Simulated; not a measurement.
Values are calculated unless marked as measured or tabulated.
Minus the highest occupied eigenvalue as an estimate of the ionisation energy, Ac20+ to Ac39+. The LB94 potential has the -1/r tail that LDA and GGA lack but no energy functional. Level of theory: scalar-relativistic Kohn-Sham, LB94 model potential, spin-polarised, spherical densities, finite nucleus; open shells are filled with parallel spins first (spin-orbit coupling, left out, can overturn this in heavy ions); Fermi nuclear charge, rms radius 5.6697 fm (a radial shooting solver on a logarithmic mesh with Libxc functionals).

species           configuration     HOMO  -e(HOMO) (eV)  <r> (bohr)  IE, NIST (eV)    kind
Ac20+             [Xe] 4f14 5d1    5d up         471.02       0.829            470  theory
Ac21+                 [Xe] 4f14       5p         609.35       0.742            610  theory
Ac22+    [Kr] 4d10 4f14 5s2 5p5  5p down         640.49       0.735            640  theory
Ac23+    [Kr] 4d10 4f14 5s2 5p4  5p down         672.19       0.728            670  theory
Ac24+    [Kr] 4d10 4f14 5s2 5p3    5p up         705.44       0.724            710  theory
Ac25+    [Kr] 4d10 4f14 5s2 5p2    5p up         737.65       0.717            780  theory
Ac26+    [Kr] 4d10 4f14 5s2 5p1    5p up         770.39       0.711            820  theory
Ac27+        [Kr] 4d10 4f14 5s2       5s         909.86       0.652            920  theory
Ac28+        [Kr] 4d10 4f14 5s1    5s up         946.27       0.648            950  theory
Ac29+            [Kr] 4d10 4f14       4f         1088.1       0.362           1030  theory
Ac30+            [Kr] 4d10 4f13  4f down         1146.6       0.358           1100  theory
Ac31+            [Kr] 4d10 4f12  4f down         1206.1       0.353           1170  theory
Ac32+            [Kr] 4d10 4f11  4f down         1266.7       0.349           1240  theory
Ac33+            [Kr] 4d10 4f10  4f down         1328.4       0.345           1310  theory
Ac34+             [Kr] 4d10 4f9  4f down         1391.0       0.341           1380  theory
Ac35+             [Kr] 4d10 4f8  4f down         1454.7       0.338           1460  theory
Ac36+             [Kr] 4d10 4f7    4f up         1530.9       0.334           1530  theory
Ac37+             [Kr] 4d10 4f6    4f up         1597.2       0.330           1610  theory
Ac38+             [Kr] 4d10 4f5    4f up         1664.5       0.327           1680  theory
Ac39+             [Kr] 4d10 4f4    4f up         1732.8       0.323           1750  theory

Reference values: NIST Atomic Spectra Database (exp. = measured, semi-emp. = semi-empirical, theory = theoretical value adopted there). Open shells are spherical and high-spin; term and fine-structure splittings are not resolved. Spin-orbit splitting is averaged out at the scalar-relativistic level.

Cost: 20 timed runs behind this took 0.22 to 0.28 s of wall time each (median 0.24 s), on one thread (processor not recorded).
